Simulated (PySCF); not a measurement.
Constitutional and geometric isomers with formula C3H7N. Isolated molecules, 0 K electronic values unless said otherwise. One relaxed conformer stands for each flexible species; it need not be the lowest. Strings in code marks are SMILES.

The T1 excitation (TDA) from two functionals at the same geometries (PBE0-D4/def2-TZVP), both in PySCF: PBE-D3(BJ)/def2-TZVP and PBE0-D4/def2-TZVP. Excitations are Tamm–Dancoff values on a coarser integration grid. The basis has no diffuse functions, so Rydberg states are missing or too high.

```json
[
 {"species": "`C1CC1N`", "PBE0-D4/def2-TZVP (eV)": "6.33"},
 {"species": "`N(=C)CC` (C–N–C–C torsion 122°)", "PBE0-D4/def2-TZVP (eV)": "4.11"},
 {"species": "`C/C=C/N`", "PBE0-D4/def2-TZVP (eV)": "4.02"},
 {"species": "`N/C=C\\C`", "PBE0-D4/def2-TZVP (eV)": "4.07"}
]
```

**Question.** What does PBE-D3(BJ)/def2-TZVP give for each?

**Answer.** 
- `C1CC1N`: 5.74
- `N(=C)CC` (C–N–C–C torsion 122°): 3.97
- `C/C=C/N`: 4.05
- `N/C=C\C`: 4.12
Over these rows, drawn at random from the members with no instability flagged (it was tested for open shells, ions and some series alone), PBE minus PBE0-D4: mean -0.17 eV, from -0.60 eV to +0.04 eV.
